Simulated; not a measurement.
Gas-phase electronic energies from the program, PBE0-D4/def2-TZVP geometries. CCSD(T)/CBS is the MP2 limit (def2-TZVPP, def2-QZVPP) plus CCSD(T) − MP2 in def2-TZVPP, frozen cores. DFT in def2-TZVPP. B3LYP here is the variant with VWN-RPA as its local correlation; programs differ in this. Each species was taken in one conformer, which may not be the lowest.

Consider the substitution at a C–C bond: `FCCCOCF` + `CCO` → `CCOCCF` + `COCF`.

```csv
level,ΔE (kcal/mol),difference from CCSD(T)/CBS
PBE-D4,10.6,-0.4
PBE0-D4,10.7,-0.3
ωB97X-V,10.0,-1.0
B2PLYP,9.5,-1.5
PBE,9.9,-1.1
r2SCAN,10.0,-1.0
PBE0,10.1,-0.9
B3LYP,8.5,-2.5
HF/def2-TZVPP,6.9,-4.1
SCS-MP2/def2-TZVPP,10.1,-0.9
CCSD/def2-TZVPP,10.2,-0.8
CCSD(T)/def2-TZVPP,10.6,-0.4
MP2/def2-QZVPP,11.6,0.6
SCS-MP2/def2-QZVPP,10.3,-0.7
MP2/CBS(def2),11.8,0.8
CCSD/CBS(def2),10.6,-0.4
CCSD(T)/CBS,11.0,0
```

Largest T1 diagnostic among the species: 0.011.

In def2-TZVPP, CCSD(T) changes the Hartree–Fock value by +3.7 kcal/mol (the triples alone add +0.3 kcal/mol) and MP2 changes it by +4.6 kcal/mol. The D4 term adds +1.0 kcal/mol with B3LYP and +0.6 kcal/mol with PBE0; it sums over pairs of atoms, weighted by their polarisabilities, and B3LYP, whose exchange is more repulsive, gets the larger term.

CCSD(T)/CBS has its own doubt, a few kJ/mol and more with outer-core shells, so smaller differences from it don't rank the levels.

Wall times of runs on species here (9 to 15 atoms): PBE-D4/def2-TZVPP single point (4 runs), 1.3 to 3 s each on 2 to 8 threads, plus one NVIDIA H100 GPU for one of the runs; PBE0-D4/def2-TZVP vibrational analysis (3 runs), 52 s to 2.9 min each on 2 to 8 threads. They ran on AMD EPYC 7R13 or Arm Neoverse V1 (where recorded). Some hosts and some GPUs were shared, so the times are rough. The program was a development build.
